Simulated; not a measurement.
C3H7ClSi can be A, `C=C([SiH3])CCl`, or B, `C[Si]1(Cl)CC1`.

Gas-phase electronic energies from the program, PBE0-D4/def2-TZVP geometries. CBS: MP2 limit from def2 TZ/QZ plus the TZ coupled-cluster correction, frozen cores. Functionals use def2-TZVPP. B3LYP here is the variant with VWN-RPA as its local correlation; programs differ in this. Each species was taken in one conformer, which may not be the lowest.

Which isomer does CCSD(T)/CBS put lower? Give the gap. (An estimate is asked.)

Computed: B, by 38.6 kcal/mol.

Give E(B) − E(A) in kcal/mol with B3LYP, B3LYP-D4, MP2/def2-TZVPP, B2PLYP, PBE-D4, ωB97M-V, r2SCAN-D4. (An estimate is asked.)

Computed: B3LYP -37.0, B3LYP-D4 -36.4, MP2/def2-TZVPP -41.4, B2PLYP -38.1, PBE-D4 -40.8, ωB97M-V -41.2, r2SCAN-D4 -43.0. None reverses the order clearly.

Largest T1 diagnostic: 0.011.

From PBE to PBE0 (25 % exact exchange), in def2-TZVPP and without D4, E(B) − E(A) moves by −1.8 kcal/mol. In def2-TZVPP, CCSD(T) changes the Hartree–Fock value by −4.5 kcal/mol (the triples alone add +0.3 kcal/mol) and MP2 changes it by −8.3 kcal/mol.

Wall times of runs on species here (12 atoms): PBE-D4/def2-TZVPP single point (2 runs), 2.4 to 3.5 s each; CCSD(T)/def2-TZVPP single point (2 runs), 2.6 to 4 min each. They ran on 4 threads of AMD EPYC 7R43 or Arm Neoverse V2. The hosts were shared, and the program was a development build.
